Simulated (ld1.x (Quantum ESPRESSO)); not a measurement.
**Building the RRKJ potential for zinc (Zn) (LDA (PZ), scalar-relativistic).**

Zn, norm-conserving RRKJ (Kleinman–Bylander form), made with ld1.x (Quantum ESPRESSO) 7.5 (LDA (PZ), scalar-relativistic). Core [Ne], reference 3s2 3p6 3d10 4s2 4p0. Waves: 3s (bound): rc 0.95 bohr; 3d (bound): rc 0.75 bohr; 3p (bound): rc 0.70 bohr. Local part: the p channel. Core correction: Bessel-smoothed model core inside 0.35 bohr. rho0 = 0.001.

Occupied shells without a wave of their own: 4s. They enter only through the test configuration that unscreens the potential, and ld1.x also counts them in the model core charge.

All-electron outer shells of the reference configuration (LDA (PZ), scalar-relativistic, ld1.x):

```csv
shell,level (eV),outermost node (bohr),outermost maximum (bohr)
2s,-1156.18,0.07,0.19
2p,-1003.46,–,0.15
3s,-128.62,0.28,0.59
3p,-83.26,0.25,0.59
3d,-10.42,–,0.56
4s,-6.23,0.85,2.09
4p,-1.23,0.92,3.04
```

Results:

```json
{
  "Cutoffs needed": "300 Ry and over 300 Ry (the cutoffs (Ry, on a coarse ladder) from which the occupation-weighted sum of valence levels, in a spherical-Bessel basis at the reference potential, stays within 10 and 1 mRy of its value at 400 Ry)",
  "Ghost test": "no extra level below or beside the all-electron valence levels (s, d, p, f tested) (spherical-Bessel basis up to 400 Ry, 20 bohr box)",
  "Largest excitation error": "-1173 meV (all-electron minus pseudo) for 3s2 3p6 3d9 4s0 4p0, out of 7 test configurations"
}
```

ld1.x takes every shell without a wave as core, so the model core holds the 4s electrons as well and exchange and correlation see them twice. This cancels in the reference configuration, but the file is broken for other ones, and its errors say nothing about a proper core correction.

Generation and tests took about 1.8 s on one core of a shared server CPU.
